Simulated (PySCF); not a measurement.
**How methods differ on the excitation energy of Po⁺**

Po⁺ [Xe] 4f14 5d10 6s2 6p3 (4S) → Po⁺ [Xe] 4f14 5d10 6s1 6p4 (4P), as a difference of total energies. Computed with PySCF 2.14 in x2c-TZVPPall (11s7p6d3f, 83 functions), with the spin-free X2C one-electron Hamiltonian (Gaussian nucleus). Correlated levels: valence and next inner shell: [Kr] 4d10 4f14 frozen. The calculations carry no spin-orbit coupling.

| method | excitation energy (eV) |
| --- | --- |
| UHF | 11.471 |
| MP2 (valence and next inner shell) | 11.911 |
| SCS-MP2 (valence and next inner shell) | 11.786 |
| CCSD (valence and next inner shell) | 11.369 |
| CCSD(T) (valence and next inner shell) | 11.047 |

How much does correlation contribute at CCSD(T) (valence and next inner shell)?

11.047 − (11.471) = -0.424 eV, measured against UHF.

Spin-orbit coupling is strong in these open shells (close to jj coupling). The scalar numbers leave it out and a first-order estimate fails, so it can dominate the gap to the real levels.

The coupled-cluster amplitudes are large for the upper state (T1 above 0.03 or a double amplitude above 0.15), so a single reference is strained.
